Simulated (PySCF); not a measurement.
Job file and geometry (Å, from GFN2-xTB) of an NMR shielding run on SMILES C=C[B@-]([PH3+])(Cl)PB(C)C, C4H13B2ClP2, GIAO PBE0/pcSseg-1 NMR shielding, non-relativistic, gas phase in PySCF; density fitting, a coarse starting grid and PySCF grid level 2 are the driver's defaults:

```
$ OMP_NUM_THREADS=1 python probes_run.py task.json out

{"job": {"kind": "nmr", "xc": "PBE0", "basis": "pcSseg-1"}, "charge": 0, "multiplicity": 1}
C      2.390579     0.627781    -1.686660
C      1.176752     0.150914    -1.448963
B      0.817220    -0.832278    -0.270968
P      2.382014    -1.721111     0.489357
Cl     0.080196    -2.457464    -0.840284
P     -0.072412    -0.100821     1.333474
B     -1.626651     0.713229     0.687855
C     -3.037141     0.212156     1.193141
C     -1.519008     1.955595    -0.280636
H      2.610126     1.307493    -2.494347
H      3.231457     0.351446    -1.058418
H      0.377061     0.457368    -2.113481
H      1.966923    -2.627308     1.437763
H      3.106411    -2.572228    -0.321453
H      3.422176    -1.141961     1.206903
H     -0.600180    -1.294420     1.813981
H     -3.846276     0.917214     1.013859
H     -3.299100    -0.713311     0.677493
H     -3.028722    -0.030758     2.255464
H     -2.045007     2.817197     0.129683
H     -0.495328     2.261091    -0.490750
H     -2.001501     1.739558    -1.233864
```

Question: Write the output of this run.

Answer: 
```
coarse grid: 19448 points
cycle   1  E = -1351.9789017121  dE =  8.344e-01  |g| = 5.653e-01  |ddm| = 4.186e+00
cycle   2  E = -1351.9509546436  dE =  2.795e-02  |g| = 6.539e-01  |ddm| = 1.639e+00
cycle   3  E = -1352.0716177331  dE = -1.207e-01  |g| = 9.644e-02  |ddm| = 9.756e-01
cycle   4  E = -1352.0738539093  dE = -2.236e-03  |g| = 4.202e-02  |ddm| = 1.528e-01
cycle   5  E = -1352.0742548333  dE = -4.009e-04  |g| = 1.274e-02  |ddm| = 4.151e-02
cycle   6  E = -1352.0743035338  dE = -4.870e-05  |g| = 2.946e-03  |ddm| = 2.126e-02
cycle   7  E = -1352.0743057093  dE = -2.175e-06  |g| = 7.995e-04  |ddm| = 4.647e-03
final grid: 172688 points
cycle   8  E = -1352.1232968076  dE = -4.755e-05  |g| = 9.930e-03  |ddm| = 3.720e-02
cycle   9  E = -1352.1232846632  dE =  1.214e-05  |g| = 1.175e-02  |ddm| = 2.268e-02
cycle  10  E = -1352.1233224825  dE = -3.782e-05  |g| = 1.400e-03  |ddm| = 1.445e-02
cycle  11  E = -1352.1233229666  dE = -4.841e-07  |g| = 4.663e-04  |ddm| = 2.045e-03
cycle  12  E = -1352.1233230202  dE = -5.356e-08  |g| = 9.896e-05  |ddm| = 4.511e-04
cycle  13  E = -1352.1233230230  dE = -2.776e-09  |g| = 2.590e-05  |ddm| = 1.669e-04
cycle  14  E = -1352.1233230231  dE = -1.878e-10  |g| = 7.337e-06  |ddm| = 4.004e-05
converged SCF energy = -1352.1233230231

GIAO shielding tensors (ppm)
atom      isotropic    diamagn.    paramagn.     s11        s22        s33       span
  0 C       58.647     254.252    -195.605    -53.217     78.712    150.446    203.663
  1 C       33.492     257.177    -223.685    -92.477     23.586    169.368    261.845
  2 B      111.001     183.195     -72.193     95.106    110.925    126.973     31.867
  3 P      484.321     968.332    -484.012    442.848    461.558    548.557    105.709
  4 Cl     827.575    1149.973    -322.397    757.050    804.339    921.337    164.287
  5 P      434.122     970.772    -536.650    382.227    415.382    504.756    122.529
  6 B        6.091     190.931    -184.839    -67.940    -35.907    122.120    190.060
  7 C      167.286     251.547     -84.261    145.197    169.595    187.066     41.869
  8 C      169.653     252.715     -83.062    149.071    178.650    181.239     32.168
  9 H       26.096      29.461      -3.366     23.013     24.816     30.457      7.444
 10 H       26.404      32.378      -5.975     22.905     25.133     31.173      8.268
 11 H       24.961      33.290      -8.329     21.346     25.644     27.892      6.546
 12 H       28.051      30.810      -2.759     24.482     26.494     33.179      8.696
 13 H       27.851      29.782      -1.931     23.600     24.579     35.374     11.773
 14 H       27.307      29.605      -2.297     22.682     23.376     35.863     13.181
 15 H       29.302      34.422      -5.120     24.726     29.773     33.407      8.682
 16 H       30.506      29.094       1.412     26.226     28.988     36.303     10.077
 17 H       30.533      30.676      -0.143     26.729     30.103     34.769      8.040
 18 H       30.238      30.034       0.204     25.772     30.298     34.645      8.873
 19 H       30.736      29.626       1.110     26.477     28.469     37.261     10.784
 20 H       30.147      33.550      -3.403     25.409     31.071     33.960      8.551
 21 H       30.810      31.344      -0.535     27.413     29.672     35.345      7.932
```

Size and cost of the density-fitted run: 239 basis functions, 81 s wall time on 1 thread of an Arm Neoverse V1, shared host; peak memory 1.1 GiB.
